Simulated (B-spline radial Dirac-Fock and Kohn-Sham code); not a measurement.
# How the levels of californium move as electrons are removed

Method: relaxed Dirac-Fock hole states (ΔSCF) with Breit and QED corrections and a finite nucleus. Computed with a radial atomic solver. Each ion is free and in its tabulated ground configuration. Electron correlation is not included.

Reference: Cf⁶⁹⁺, [Ar] 3d10 4s1, with K (1s) 139687.0 eV, L1 (2s) 30647.3 eV, L2 (2p1/2) 29763.7 eV, M2 (3p1/2) 10732.5 eV, M3 (3p3/2) 9436.2 eV, Kα1 (K-L3) 115157.4 eV, Kβ1 (K-M3) 130250.8 eV. Shifts from it, in eV (a dash: the subshell is empty, belongs to an open shell averaged over j, or its hole state is left out as unreliable):

```csv
ion,configuration,K (1s),L1 (2s),L2 (2p1/2),M2 (3p1/2),M3 (3p3/2),Kα1,Kβ1
Cf⁷⁰⁺,[Ar] 3d10,+146.6,+128.6,+131.3,+114.0,+111.0,+18.48,+35.69
Cf⁷¹⁺,[Ar] 3d9,+386.7,+360.7,+366.8,+294.1,+279.9,+27.57,+106.77
Cf⁷²⁺,[Ar] 3d8,+629.3,+595.0,+604.5,+475.6,+450.2,+37.01,+179.07
Cf⁷³⁺,[Ar] 3d7,+874.3,+831.5,+844.6,+658.5,+621.8,+46.79,+252.58
Cf⁷⁴⁺,[Ar] 3d6,+1121.9,+1070.2,+1087.0,+842.8,+794.6,+56.92,+327.32
Cf⁷⁵⁺,[Ar] 3d5,+1372.1,+1311.1,+1331.7,+1028.5,+968.8,+67.41,+403.28
Cf⁷⁶⁺,[Ar] 3d4,+1624.7,+1554.1,+1578.7,+1215.6,+1144.3,+78.25,+480.47
Cf⁷⁷⁺,[Ar] 3d3,+1879.9,+1799.4,+1828.0,+1404.1,+1321.1,+89.46,+558.88
Cf⁷⁸⁺,[Ar] 3d2,+2137.7,+2046.8,+2079.6,+1593.9,+1499.2,+101.05,+638.52
Cf⁷⁹⁺,[Ar] 3d1,+2397.9,+2296.4,+2333.5,+1785.2,+1678.5,+113.00,+719.40
```

Over this range K (1s) moves by +2397.9 eV and Kα1 by +113.0 eV: a line is a difference of two levels that shift in the same direction.
